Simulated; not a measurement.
The nuclear charge of neutral americium is varied continuously with 95 electrons held in [Rn] 5f7 7s2. Calculated with a radial shooting solver on a logarithmic mesh with Libxc functionals: scalar-relativistic Kohn-Sham, r2SCAN, spin-unpolarised, spherical densities, finite nucleus; meta-GGA in the generalised Kohn-Sham scheme; Fermi nuclear charge, rms radius 5.9048 fm. By the Hellmann-Feynman theorem dE/dZ = E(electron-nucleus)/Z, the electronic potential at the nucleus (averaged over a nucleus of fixed radius). The scalar-relativistic energy here is not variational (the density holds large components alone), so the two differ by a part that grows with Z.

| Z | E (hartree) | E(electron-nucleus)/Z (hartree) | HOMO | e(HOMO) (eV) | <r> HOMO (bohr) |
|---|---|---|---|---|---|
| 94.75 | -30163.9207 | -809.874 | 5f | -0.016 | 1.418 |
| 95 | -30369.6443 | -813.579 | 5f | -2.427 | 1.360 |
| 95.25 | -30576.3254 | -817.289 | 5f | -5.140 | 1.315 |
| 95.5 | -30783.9656 | -821.005 | 7s | -7.048 | 3.785 |
| 95.75 | -30992.5673 | -824.729 | 7s | -8.755 | 3.641 |
| 96 | -31202.1329 | -828.463 | 7s | -10.557 | 3.514 |

The central difference of E at Z = 95 is -824.809 hartree, to compare with the third column; the second derivative is -15.3 hartree.

Run times: 6 timed runs behind this took 0.15 to 1.1 s of wall time each (median 0.15 s), on one thread (processor not recorded).
